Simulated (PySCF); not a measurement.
Two-component Hartree-Fock for Pa⁷³⁺ (protactinium, charge +73)

Start: [Ar]. Calculated with PySCF 2.14 in an even-tempered Gaussian basis (17 s from 9.7 bohr⁻², ratio 2.6; 15 p from 13 bohr⁻², ratio 2.6; 5 d from 13 bohr⁻², ratio 2.8; 3 f from 190 bohr⁻², ratio 2.8): generalised Hartree-Fock with the X2C-1e Hamiltonian and a Gaussian nucleus; spin-orbit coupling (SO) screened by Boettger's factors.

```csv
spinor shell,electrons,"ε, screened SO (eV)",weight of nominal j (screened SO),"rms radius, screened SO (bohr)"
1s1/2,2,-119522.5,1.000,0.0155
2s1/2,2,-27346.4,1.000,0.0623
2p1/2,2,-26610.0,1.000,0.0522
2p3/2,4,-22924.9,1.000,0.0613
3s1/2,2,-10747.4,1.000,0.152
3p1/2,2,-10446.0,1.000,0.143
3p3/2,4,-9469.5,1.000,0.159
```

```csv
quantity,screened SO
E (hartree),-20811.68800
M_J,0
⟨J²⟩,0.000
⟨L²⟩,0.147
⟨S²⟩,0.147
```

Breit and QED terms are absent; they matter most for the inner s and p1/2 levels.

Densities and radii are taken from the X2C orbitals without a picture-change correction, which distorts them close to the nucleus.
